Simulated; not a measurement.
Input (r2SCAN/def2-TZVP):

Input:
```yaml
crystal:
  periodic: [false, false, false]
  atoms:
    - {symbol: C, position_ang: [-0.56687313, 0.45164240, -0.01738260]}
    - {symbol: F, position_ang: [0.52970873, -0.26358262, 0.01653168]}
    - {symbol: H, position_ang: [-1.36613982, -0.33761083, -0.04448949]}
basis:
  gaussian:
    orbitals: def2-TZVP
hamiltonian:
  xc: {name: r2SCAN}
relax: {f_tol: 0.003, max_steps: 100}
```

End of the output:

```
integrals: 0.01 GiB planned
380 factors; their error is unknown
mean field: 0.12 GiB planned
mean field evaluation 1: about -3765.1835 eV, gradient 1.9e1 eV
mean field evaluation 2: about -3765.4008 eV, gradient 1.5e1 eV
mean field evaluation 4: about -3765.9187 eV, gradient 1.4e0 eV
mean field evaluation 8: about -3765.9080 eV, gradient 6.4e-2 eV
mean field evaluation 16: about -3765.9080 eV, gradient 9.4e-6 eV
mean field -3765.90801952 eV, -138.3945670933 hartree, gradient 9.4e-6 eV, S^2 0.000000; 0 other end points of the search recorded, 0 dependent functions left out
the calculation of the forces begins
reference -3765.90802615 eV, -138.3945673368 hartree; 8, 8 occupied and 60, 60 virtual orbitals, 380 factors
relax step   1: F+E_penalty+E_count = -3765.90801952 eV  Δ(F+E_penalty+E_count) = +0.000e0 eV  max|allowed force component| = 1.829e-1 eV/Å  Δτ_max = 0.0000 Å  (28 SCF iters, accepted)
these checks for a lower state are left out or cut short: starts, cluster_reference, orbital_swaps, neighbouring_geometries, increment
integrals: 0.01 GiB planned
380 factors; their error is unknown
mean field: 0.12 GiB planned
mean field -3765.90860110 eV, -138.3945884659 hartree, gradient 1.0e-5 eV, S^2 0.000000; 0 other end points of the search recorded, 0 dependent functions left out
the calculation of the forces begins
reference -3765.90860773 eV, -138.3945887095 hartree; 8, 8 occupied and 60, 60 virtual orbitals, 380 factors
relax step   2: F+E_penalty+E_count = -3765.90860110 eV  Δ(F+E_penalty+E_count) = -5.816e-4 eV  max|allowed force component| = 5.390e-2 eV/Å  Δτ_max = 0.0031 Å  (33 SCF iters, accepted)
these checks for a lower state are left out or cut short: starts, cluster_reference, orbital_swaps, neighbouring_geometries, increment
integrals: 0.01 GiB planned
380 factors; their error is unknown
mean field: 0.12 GiB planned
mean field evaluation 32: about -3765.9087 eV, gradient 1.0e-5 eV
mean field -3765.90868200 eV, -138.3945914389 hartree, gradient 1.0e-5 eV, S^2 0.000000; 0 other end points of the search recorded, 0 dependent functions left out
the calculation of the forces begins
reference -3765.90868863 eV, -138.3945916826 hartree; 8, 8 occupied and 60, 60 virtual orbitals, 380 factors
relax step   3: F+E_penalty+E_count = -3765.90868200 eV  Δ(F+E_penalty+E_count) = -8.090e-5 eV  max|allowed force component| = 1.327e-3 eV/Å  Δτ_max = 0.0015 Å  (33 SCF iters, accepted)
integrals: 0.01 GiB planned
380 factors; their error is unknown
mean field: 0.12 GiB planned
mean field -3765.90868200 eV, -138.3945914389 hartree, gradient 1.0e-5 eV, S^2 0.000000; 1 other end points of the search recorded, 0 dependent functions left out
the calculation of the forces begins
reference -3765.90868863 eV, -138.3945916826 hartree; 8, 8 occupied and 60, 60 virtual orbitals, 380 factors
Total energy: -3765.90868863 eV, -138.3945916826 hartree
Atom 0 at    -0.565320     0.455331    -0.017326 Å, force    -0.000361     0.001300    -0.000009 eV/Å
Atom 1 at     0.529005    -0.264523     0.016507 Å, force     0.001327    -0.000648     0.000041 eV/Å
Atom 2 at    -1.366989    -0.340359    -0.044522 Å, force    -0.000965    -0.000651    -0.000032 eV/Å
Dipole moment:    -0.106551    -0.288811    -0.003948 e Å
```
